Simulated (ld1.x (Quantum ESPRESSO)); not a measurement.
# Pseudopotential generation for Cd (Z = 48): PAW, revPBE, scalar-relativistic.

Input for ld1.x (Quantum ESPRESSO) 7.5:

```
&input
   title='Cd', zed=48., rel=1, dft='REVPBE', iswitch=3,
   config='[Kr] 4d10 5s2 5p0 5d-2',
   nld=3, rlderiv=3.65, eminld=-2.0, emaxld=5.0, deld=0.02
 /
 &inputp
   pseudotype=3, lpaw=.true., tm=.true., lloc=-1, rcloc=3.10,
   nlcc=.true., new_core_ps=.true., rcore=1.15,
   which_augfun='PSQ', rmatch_augfun=1.80,
   file_pseudopw='Cd.UPF', file_wfcaegen='ae.wfc', file_wfcncgen='nc.wfc', file_beta='beta', file_chi='chi', file_wfcusgen='us.wfc'
 /
6
5S  1  0   2.00   0.00  1.75  2.25  0.0
5S  1  0   0.00   1.55  1.75  2.25  0.0
5P  2  1   0.00   0.00  3.10  3.35  0.0
5P  2  1   0.00   3.70  3.10  3.35  0.0
5D  3  2  -2.00   0.25  2.05  2.80  0.0
5D  3  2  -2.00   2.40  2.05  2.80  0.0
 &test
   configts(1)='5s2 5p0'
 /
```

Command:

```bash
ld1.x < Cd.in > Cd.out
```

The program printed (shortened: banner, matrices, multipoles, cross overlaps and the repeated all-electron block are left out):

```
Program LD1 v.7.5
     --------------------------- All-electron run ----------------------------

     Cd
     scalar relativistic calculation

     atomic number is 48.00
     dft =REVPBE   lsd =0 sic =0 latt =0  beta=0.20 tr2=1.0E-14
     Exchange-correlation= REVPBE
                           (   1   4   4   4   0   0   0)
     mesh =1239 r(mesh) =  99.86297 a.u. xmin = -7.00 dx = 0.01250
     1 Ry =  13.60569312 eV, c = 137.03599908

     n l     nl                  e(Ry)          e(Ha)          e(eV)
     1 0     1S 1( 2.00)     -1949.6848      -974.8424    -26526.8126
     2 0     2S 1( 2.00)      -289.4520      -144.7260     -3938.1948
     2 1     2P 1( 6.00)      -259.6930      -129.8465     -3533.3039
     3 0     3S 1( 2.00)       -53.9490       -26.9745      -734.0129
     3 1     3P 1( 6.00)       -44.1886       -22.0943      -601.2160
     4 0     4S 1( 2.00)        -7.7823        -3.8911      -105.8830
     4 1     4P 1( 6.00)        -4.9193        -2.4597       -66.9307
     3 2     3D 1(10.00)       -28.9260       -14.4630      -393.5578
     4 2     4D 1(10.00)        -0.8592        -0.4296       -11.6897
     5 0     5S 1( 2.00)        -0.4087        -0.2044        -5.5610
     5 1     5P 1( 0.00)        -0.0836        -0.0418        -1.1378

     final scf error:  9.7E-15 reached in  27 iterations

     Etot =  -11189.769555 Ry,   -5594.884778 Ha, -152244.570683 eV

     Ekin =   11644.029140 Ry,    5822.014570 Ha,  158425.087198 eV
     Encl =  -27054.894539 Ry,  -13527.447269 Ha, -368100.592571 eV
     Eh   =    4530.167228 Ry,    2265.083614 Ha,   61636.065105 eV
     Exc  =    -309.071385 Ry,    -154.535692 Ha,   -4205.130415 eV

     normalization and overlap integrals

     s(1S/1S) =  1.000000  <r> =   0.0304  <r2> =    0.0012  r(max) =   0.0196
     s(2S/2S) =  1.000000  <r> =   0.1316  <r2> =    0.0204  r(max) =   0.1112
     s(2P/2P) =  1.000000  <r> =   0.1149  <r2> =    0.0161  r(max) =   0.0888
     s(3S/3S) =  1.000000  <r> =   0.3582  <r2> =    0.1468  r(max) =   0.3218
     s(3P/3P) =  1.000000  <r> =   0.3570  <r2> =    0.1480  r(max) =   0.3178
     s(4S/4S) =  1.000000  <r> =   0.8793  <r2> =    0.8760  r(max) =   0.7916
     s(4P/4P) =  1.000000  <r> =   0.9604  <r2> =    1.0570  r(max) =   0.8427
     s(3D/3D) =  1.000000  <r> =   0.3347  <r2> =    0.1333  r(max) =   0.2668
     s(4D/4D) =  1.000000  <r> =   1.2885  <r2> =    2.0291  r(max) =   0.9790
     s(5S/5S) =  1.000000  <r> =   2.9058  <r2> =    9.8194  r(max) =   2.3486
     s(5P/5P) =  1.000000  <r> =   4.7137  <r2> =   27.0426  r(max) =   3.3747

     ------------------------ End of All-electron run ------------------------

     --------------------- Generating PAW atomic setup --------------------

      Generating local potential from pseudized AE potential:
      Matching radius rcloc =   3.1000

      Local pseudo, rcloc= 3.092 Estimated cut-off energy=     2.59 Ry

      Computing core charge for nlcc:

       r > 1.15 : true rho core
      Core charge pseudized with two Bessel functions
      Integrated core pseudo-charge :  24.04
      Wfc-us  5S rcutus= 2.234  Estimated cut-off energy=     8.77 Ry
      Wfc-us  5S rcutus= 2.234  Estimated cut-off energy=    12.22 Ry
      Wfc-us  5P rcutus= 3.333  Estimated cut-off energy=     6.73 Ry
      Wfc-us  5P rcutus= 3.333  Estimated cut-off energy=     7.55 Ry
      Wfc-us  5D rcutus= 2.798  Estimated cut-off energy=    12.70 Ry
      Wfc-us  5D rcutus= 2.798  Estimated cut-off energy=    15.68 Ry

     Required augmentation: PSQ   radius:    1.800000

     Q pseudized with Bessel functions
     Expected ecutrho=     160.1529 due to l1=  2   l2=  2

     Estimated PAW energy = -309.719064 Ryd

     ------------------- End of pseudopotential generation -------------------

     Computing logarithmic derivative in   3.66039
     Computing logarithmic derivative in   3.66039
     Computing the partial wave expansion
     R is outside the sphere for l=    0 j= 0.00
     R is outside the sphere for l=    0 j= 0.00
     R is outside the sphere for l=    1 j= 0.00
     R is outside the sphere for l=    1 j= 0.00
     R is outside the sphere for l=    2 j= 0.00
     R is outside the sphere for l=    2 j= 0.00

     ---------------------- Testing the pseudopotential ----------------------

     Cd
     scalar relativistic calculation

     atomic number is 48.00   valence charge is  2.00
     dft = SLA  PW   REVX PBC   lsd =0 sic =0 latt =0  beta=0.20 tr2=1.0E-14
     mesh =1239 r(mesh) =  99.86297 xmin = -7.00 dx = 0.01250

     n l     nl             e AE (Ry)        e PS (Ry)    De AE-PS (Ry)
     1 0     5S   1( 2.00)       -0.40873       -0.40873        0.00000
     2 1     5P   1( 0.00)       -0.08363       -0.08363        0.00000

     eps = 3.2E-17  iter =  3

     Etot =  -11189.769555 Ry,   -5594.884778 Ha, -152244.570683 eV
     Etotps =  -309.719064 Ry,    -154.859532 Ha,   -4213.942544 eV

     Ekin =       6.837898 Ry,       3.418949 Ha,      93.034348 eV
     Encl =      -8.732982 Ry,      -4.366491 Ha,    -118.818275 eV
     Ehrt =       1.247404 Ry,       0.623702 Ha,      16.971793 eV
     Ecxc =    -309.071384 Ry,    -154.535692 Ha,   -4205.130410 eV
     (Ecc =     -48.603568 Ry,     -24.301784 Ha,    -661.285224 eV)

     ---------------------- End of pseudopotential test ----------------------
```

Note: ghost states, extra bound levels that the all-electron valence spectrum of the same l lacks: s at -133.1 eV, d at -2.62 eV. A true bound ghost makes a file unfit for plane-wave use.

Generation and configuration tests took about 1.2 s on one core of a shared server CPU.

Transferability test of the new file with ld1.x, input:

```
&input
   title='Cd', zed=48., rel=1, dft='REVPBE', iswitch=2,
   config='[Kr] 4d10 5s2 5p0 5d-2'
 /
 &test
   file_pseudo='Cd.UPF', nconf=6,
   configts(1)='5s2 5p0',
   configts(2)='5s1 5p0',
   configts(3)='5s1.5 5p0',
   configts(4)='5s1 5p1',
   configts(5)='5s0 5p2',
   configts(6)='5s0 5p1'
 /
```

```bash
ld1.x < Cd.test.in > Cd.test.out
```

Pseudopotential blocks of its output, shortened (energy terms left out):

```
     ---------------------- Testing the pseudopotential ----------------------

     n l     nl             e AE (Ry)        e PS (Ry)    De AE-PS (Ry)
     1 0     5S   1( 2.00)       -0.40873       -0.40873        0.00000
     2 1     5P   1( 0.00)       -0.08363       -0.08363        0.00000

     eps = 3.2E-17  iter =  3

     Etot =  -11189.769555 Ry,   -5594.884778 Ha, -152244.570683 eV
     Etotps =  -309.719064 Ry,    -154.859532 Ha,   -4213.942544 eV

     ---------------------- End of pseudopotential test ----------------------

          ---------------------- Testing the pseudopotential ----------------------

     n l     nl             e AE (Ry)        e PS (Ry)    De AE-PS (Ry)
     1 0     5S   1( 1.00)       -0.94843       -0.97071        0.02228  !
     2 1     5P   1( 0.00)       -0.53415       -0.54741        0.01326  !

     eps = 8.2E-17  iter =  7

     Etot =  -11189.097265 Ry,   -5594.548633 Ha, -152235.423717 eV
     Etotps =  -309.037151 Ry,    -154.518576 Ha,   -4204.664645 eV
     dEtot_ae =       0.672290 Ry
     dEtot_ps =       0.681913 Ry,   Delta E=      -0.009623 Ry

     ---------------------- End of pseudopotential test ----------------------

          ---------------------- Testing the pseudopotential ----------------------

     n l     nl             e AE (Ry)        e PS (Ry)    De AE-PS (Ry)
     1 0     5S   1( 1.50)       -0.66936       -0.67802        0.00866  !
     2 1     5P   1( 0.00)       -0.29582       -0.30015        0.00433

     eps = 1.6E-16  iter =  7

     Etot =  -11189.500936 Ry,   -5594.750468 Ha, -152240.915929 eV
     Etotps =  -309.448435 Ry,    -154.724218 Ha,   -4210.260449 eV
     dEtot_ae =       0.268619 Ry
     dEtot_ps =       0.270629 Ry,   Delta E=      -0.002010 Ry

     ---------------------- End of pseudopotential test ----------------------

          ---------------------- Testing the pseudopotential ----------------------

     n l     nl             e AE (Ry)        e PS (Ry)    De AE-PS (Ry)
     1 0     5S   1( 1.00)       -0.50245       -0.50989        0.00744  !
     2 1     5P   1( 1.00)       -0.14741       -0.14940        0.00198

     eps = 6.2E-15  iter = 10

     Etot =  -11189.428647 Ry,   -5594.714324 Ha, -152239.932397 eV
     Etotps =  -309.375323 Ry,    -154.687662 Ha,   -4209.265708 eV
     dEtot_ae =       0.340908 Ry
     dEtot_ps =       0.343741 Ry,   Delta E=      -0.002833 Ry

     ---------------------- End of pseudopotential test ----------------------
```

The test run then stopped with an error in new_paw_hamiltonian: “negative rho”.
